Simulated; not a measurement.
Effect of the nuclear size on the actinium ion Ac2+, [Rn] 7s1. Method: Dirac Kohn-Sham, exchange-only LDA, spin-unpolarised, spherical densities, finite nucleus; Fermi nuclear charge, rms radius 5.6697 fm; computed with a radial shooting solver on a logarithmic mesh with Libxc functionals. The rms radius is varied about that value; shifts are against it.

| rms radius (fm) | total energy shift (eV) | density at nucleus (e/bohr^3) | 1s1/2 shift (meV) | 2s1/2 shift (meV) | 5p1/2 shift (meV) | 6s1/2 shift (meV) | 6p1/2 shift (meV) | 7s1/2 shift (meV) | 7p1/2 (empty) shift (meV) |
|---|---|---|---|---|---|---|---|---|---|
| 4.7002 | -84.1 | 5.323e+06 | -32900 | -5360 | -0.327 | -14.0 | 1.05 | -2.12 | 0.417 |
| 5.1934 | -42.3 | 5.052e+06 | -16500 | -2700 | -0.169 | -7.04 | 0.529 | -1.07 | 0.209 |
| 5.6697 | 0 | 4.825e+06 | 0.000 | 0.000 | 0.000 | 0.000 | 0.000 | 0.000 | 0.000 |
| 5.8398 | 15.5 | 4.751e+06 | 6070 | 990 | 0.065 | 2.58 | -0.194 | 0.391 | -0.077 |
| 7.0815 | 135 | 4.293e+06 | 52900 | 8620 | 0.604 | 22.5 | -1.68 | 3.41 | -0.668 |

Slopes of the eigenvalues against <r^2> in GHz/fm^2, as finite differences over the two radii next to the reference (eigenvalue slopes, not the field-shift constants of lines): 1s1/2 766000, 2s1/2 125000, 5p1/2 7.93, 6s1/2 326, 6p1/2 -24.5, 7s1/2 49.4, 7p1/2 (empty) -9.71.

Run times: 5 timed runs behind this took 0.14 s of wall time each, on one thread (processor not recorded).
